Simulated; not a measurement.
Compare A (`C=N[SiH](C)[SiH3]`) with its isomer B (`C=C[SiH2]N[SiH3]`).

Calculated with an electronic-structure code (gas phase, PBE0-D4/def2-TZVP geometries, no zero-point term in ΔE). CBS: MP2 limit from def2 TZ/QZ plus the TZ coupled-cluster correction, frozen cores. DFT in def2-TZVPP. B3LYP here is the variant with VWN-RPA as its local correlation; programs differ in this. Each species was taken in one conformer, which may not be the lowest.

A:

```xyz
14

C    -0.665   -2.003    1.145
N    -0.021   -1.693    0.111
Si   -0.100   -0.148   -0.704
C    -1.416    1.015   -0.044
Si    2.038    0.790   -0.510
H    -1.383   -1.340    1.656
H    -0.536   -2.991    1.602
H    -0.380   -0.452   -2.134
H    -2.411    0.568   -0.114
H    -1.233    1.286    0.999
H    -1.423    1.938   -0.630
H     2.357    1.035    0.925
H     2.092    2.098   -1.221
H     3.080   -0.102   -1.082
```

B:

Z-matrix (Å, degrees):
```
Si
C 1 1.858
N 1 1.727 2 111.8
H 1 1.491 2 106.0 3 122.7
H 1 1.486 2 111.5 3 -118.2
C 2 1.331 1 122.3 3 -120.4
H 2 1.089 1 119.4 3 59.3
Si 3 1.725 1 129.5 2 -126.2
H 3 1.011 1 115.0 2 55.1
H 6 1.087 2 121.4 1 -0.1
H 6 1.087 2 122.5 1 -179.9
H 8 1.490 3 111.4 1 124.1
H 8 1.490 3 112.3 1 -115.9
H 8 1.483 3 107.6 1 4.2
```

Problem. Which isomer does CCSD(T)/CBS put lower? Give the gap. (Estimate.)

Solution. The program gave: B, by 88.2 kJ/mol.

Problem. Give E(B) − E(A) in kJ/mol with r2SCAN-D4, MP2/def2-TZVPP, B2PLYP, HF/def2-TZVPP, PBE0-D4, B3LYP, CCSD/def2-TZVPP. (Estimate.)

Solution. The calculation gave: r2SCAN-D4 -72.5, MP2/def2-TZVPP -92.0, B2PLYP -84.1, HF/def2-TZVPP -100.8, PBE0-D4 -67.5, B3LYP -78.5, CCSD/def2-TZVPP -86.8. None reverses the order clearly.

Largest T1 diagnostic: 0.013.

From PBE to PBE0 (25 % exact exchange), in def2-TZVPP and without D4, E(B) − E(A) moves by −11.5 kJ/mol. In def2-TZVPP, CCSD(T) changes the Hartree–Fock value by +17.4 kJ/mol (the triples alone add +3.4 kJ/mol) and MP2 changes it by +8.7 kJ/mol.

Wall-clock times of runs on species here (14 atoms): PBE0-D4/def2-TZVPP single point (2 runs), 3.3 to 7 s each; r2SCAN-D4/def2-TZVPP single point (2 runs), 5.5 to 10 s each; PBE0-D4/def2-TZVP relaxation (2 runs), 26 to 65 s each; PBE0-D4/def2-TZVP vibrational analysis, 3.1 min; CCSD(T)/def2-TZVPP single point (2 runs), 11 to 22 min each. They ran on 4 threads of Arm Neoverse N1 or Arm Neoverse V2. The hosts were shared with other jobs. The program was a development build.
